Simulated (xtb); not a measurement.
Cl₄SW (SMILES [S]=[W]([Cl])([Cl])([Cl])[Cl]), singlet, at a GFN2-xTB geometry (such geometries of metal compounds can be far from the true shape), atoms displaced at random by about 0.06 Å a coordinate; GFN2-xTB (xtb 6.7.1).

Starting point, a job that works:

Input for xtb:
```
$ xtb mol.xyz --gfn 2 --chrg 0 --uhf 0 --ohess --json

# file mol.xyz
6

W     -0.00277238    -0.05089525     0.00025515
S      1.43743182    -0.63159956     1.50933947
Cl    -1.46524706     0.68967671    -1.48433014
Cl     0.28977016     2.21589005     0.44699747
Cl     1.13048439    -0.90763141    -1.51974334
Cl    -1.70361603    -1.17708926     0.90563678
```

It converges to -24.12587 Eh.

Edit:
```diff
-$ xtb mol.xyz --gfn 2 --chrg 0 --uhf 0 --ohess --json
+$ xtb mol.xyz --gfn 3 --chrg 0 --uhf 0 --ohess --json
```

Task: What happens when this is run?

Result: --gfn 3 names no method. The program accepts it and gives the same energy as the correct input, -24.12587 Eh, so here the slip does no harm.

Edit:
```diff
-$ xtb mol.xyz --gfn 2 --chrg 0 --uhf 0 --ohess --json
+$ xtb mol.xyz --gfn 2 --chrg 0 --uhf 0 --ohess --iterations 3 --json
```

Task: Predict the outcome of the edited job.

Result: --iterations 3 is too few SCF cycles. The run doesn't converge: `-1- scf: Self consistent charge iterator did not converge`.

Edit:
```diff
-$ xtb mol.xyz --gfn 2 --chrg 0 --uhf 0 --ohess --json
+$ xtb mol.xyz --gfn 2 --chrg 0 --uhf 0 --ohess --optimise --json
```

Task: Predict the outcome of the edited job.

Result: An option is misspelt. The program ignores the option; the run is otherwise unchanged.
